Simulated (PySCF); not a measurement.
One ligand changed at a time: Mo(CO)5L. Isolated molecules, 0 K electronic values unless said otherwise. One relaxed conformer stands for each flexible species; it need not be the lowest. Multiplicities are imposed; where one is given, others were not computed. Strings in code marks are SMILES.

Computed with B3LYP-D3(BJ)/def2-TZVP // BP86-D3(BJ)/def2-SVP (PySCF 2.14.0). All candidates: neutral, multiplicity 1. B3LYP has the VWN-RPA correlation part, as in Gaussian. 

The LUMO is -2.47 eV and the dipole moment is 1.28 D. The HOMO–LUMO gap comes out as 4.51 eV.

Q: Identify which member has these values.
(A) [Mo(CO)5(CNCH3)]
(B) [Mo(CO)5(CS)]
(C) [Mo(CO)6]
(D) [Mo(CO)5(N2)]

A: D, [Mo(CO)5(N2)]. The others give [Mo(CO)5(CS)]: -2.72 eV, 0.60 D, 4.20 eV; [Mo(CO)6]: -2.29 eV, 0.00 D, 4.91 eV; [Mo(CO)5(CNCH3)]: -1.75 eV, 6.14 D, 4.65 eV
